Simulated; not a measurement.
Pu II, configuration [Rn] 5f6 7s1. All-electron calculation, scalar-relativistic Kohn-Sham, exchange-only LDA, spin-unpolarised, spherical densities, finite nucleus; Fermi nuclear charge, rms radius 5.8948 fm. Program: a radial shooting solver on a logarithmic mesh with Libxc functionals.

Normalised radial functions P(r) = r R(r), r in bohr:

| r | 5d | 7s |
|---|---|---|
| 0.001622 | 0.0001 | 0.0313 |
| 0.002233 | 0.0002 | 0.0366 |
| 0.003076 | 0.0006 | 0.0413 |
| 0.004235 | 0.0013 | 0.0444 |
| 0.005833 | 0.0030 | 0.0439 |
| 0.007968 | 0.0068 | 0.0376 |
| 0.01097 | 0.0152 | 0.0228 |
| 0.01511 | 0.0331 | -0.0018 |
| 0.02081 | 0.0690 | -0.0332 |
| 0.02866 | 0.1355 | -0.0604 |
| 0.03915 | 0.2402 | -0.0641 |
| 0.05392 | 0.3804 | -0.0263 |
| 0.07425 | 0.4941 | 0.0457 |
| 0.1023 | 0.4496 | 0.0934 |
| 0.1408 | 0.1163 | 0.0415 |
| 0.1924 | -0.4081 | -0.0833 |
| 0.2649 | -0.7155 | -0.1196 |
| 0.3648 | -0.3255 | 0.0391 |
| 0.5024 | 0.5937 | 0.1842 |
| 0.6919 | 1.2347 | 0.0447 |
| 0.9529 | 1.1031 | -0.2329 |
| 1.302 | 0.5798 | -0.2509 |
| 1.793 | 0.1768 | 0.0757 |
| 2.469 | 0.0294 | 0.4582 |
| 3.4 | 0.0023 | 0.5963 |
| 4.682 | 0.0001 | 0.4489 |
| 6.396 | 0.0000 | 0.2082 |
| 8.809 | 0.0000 | 0.0519 |
| 12.13 | 0.0000 | 0.0060 |

5d: eigenvalue -110.76 eV, 2 radial nodes at r = 0.152, 0.412 bohr, <r> = 0.844 bohr, 90 % of the charge inside 1.23 bohr. 7s: eigenvalue -8.306 eV, 6 radial nodes at r = 0.0148, 0.0611, 0.157, 0.344, 0.727, 1.69 bohr, <r> = 3.81 bohr, 90 % of the charge inside 5.51 bohr.

Cost: the run behind this needed 1.4 s (wall time) on one thread (processor not recorded).
